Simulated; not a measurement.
Values are calculated unless marked as measured or tabulated.
All-electron atom: Bk2+ in [Rn] 5f7 7s2 (not the ground configuration). Code: a radial shooting solver on a logarithmic mesh with Libxc functionals. Model: scalar-relativistic Kohn-Sham, r2SCAN, spin-polarised, spherical densities, finite nucleus; open shells are filled with parallel spins first (spin-orbit coupling, left out, can overturn this in heavy ions); meta-GGA in the generalised Kohn-Sham scheme; Fermi nuclear charge, rms radius 5.82 fm (estimated from 0.836 A^(1/3) + 0.57 fm).

Radial electron density D(r) = 4 pi r^2 rho(r):

r (bohr),D(r) (e/bohr),spin D(r)
0.00155,48.93,0.0000495
0.002117,68.03,0.0000639
0.002892,90.68,0.0000738
0.003951,114.3,0.0000664
0.005441,134.1,0.0000145
0.007433,142.7,-0.000124
0.01016,137.5,-0.000415
0.01387,126.2,-0.000935
0.01895,128.8,-0.00177
0.02589,158.5,-0.00307
0.03537,191.1,-0.00497
0.04871,181.6,-0.00389
0.06655,153.8,0.0303
0.09092,174.6,0.218
0.1242,181.6,0.786
0.1697,126.7,1.68
0.2318,130.7,1.93
0.3167,124.7,0.645
0.4361,61.36,0.170
0.5958,46.77,3.67
0.814,34.87,7.39
1.112,19.26,6.42
1.519,10.50,2.92
2.076,3.963,0.689
2.836,1.444,0.0811
3.905,0.5370,-0.0203
5.335,0.08267,-0.00895
7.288,0.003095,-0.000578

D(r) has 4 maxima, at r = 0.00768, 0.0393, 0.110, 0.268 bohr, and minima at 0.0159, 0.0693, 0.193 bohr, inside which lie 1.83, 10.78, 30.20 electrons.

The run behind this needed 0.41 s of wall time on one thread of Arm Neoverse N1. The host was shared with other jobs.
